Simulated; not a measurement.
All-electron atom: Tb+ in [Kr] 4d10 4f9 5s2 5p5 6s1 7s1 (not the ground configuration). Calculated with a radial shooting solver on a logarithmic mesh with Libxc functionals: scalar-relativistic Kohn-Sham, PBE, spin-polarised, spherical densities, point nucleus; open shells are filled with parallel spins first (spin-orbit coupling, left out, can overturn this in heavy ions).

Normalised radial functions P(r) = r R(r), r in bohr:

```
   r/bohr * 5s down, o 4f down (the largest magnitude, 1.06, reaches the edge; | marks zero, & curves that meet)
  0.00107                             o*
 0.001473                             o *
 0.002045                             o *
 0.002839                             o *
  0.00391                             o  *
 0.005428                             o   *
 0.007534                             o   *
  0.01046                             o   *
   0.0144                             o   *
  0.01999                             o *
  0.02776                            *o
  0.03822                         *   o
  0.05306                       *     o
  0.07366                       *     |o
   0.1014                             * o
   0.1408                             |    o *
   0.1955                             |        *o
   0.2714                             *                o
   0.3737                 *           |                      o
   0.5188                  *          |                          o
   0.7202                             |      *                  o
   0.9918                             |                   o   *
    1.377                             |             o         *
    1.911                             |       o     *
    2.632                             |   o*
    3.654                             |&
    5.072                             &
    7.041                             &
    9.696                             &
    13.46                             &
    18.69                             &
```

5s down: eigenvalue -60.200 eV, 4 radial nodes at r = 0.0261, 0.103, 0.270, 0.642 bohr, <r> = 1.32 bohr, 90 % of the charge inside 1.90 bohr. 4f down: eigenvalue -15.256 eV, 0 radial nodes, <r> = 0.889 bohr, 90 % of the charge inside 1.56 bohr.

Timing: the run behind this took 0.45 s (wall time) on one thread (processor not recorded).
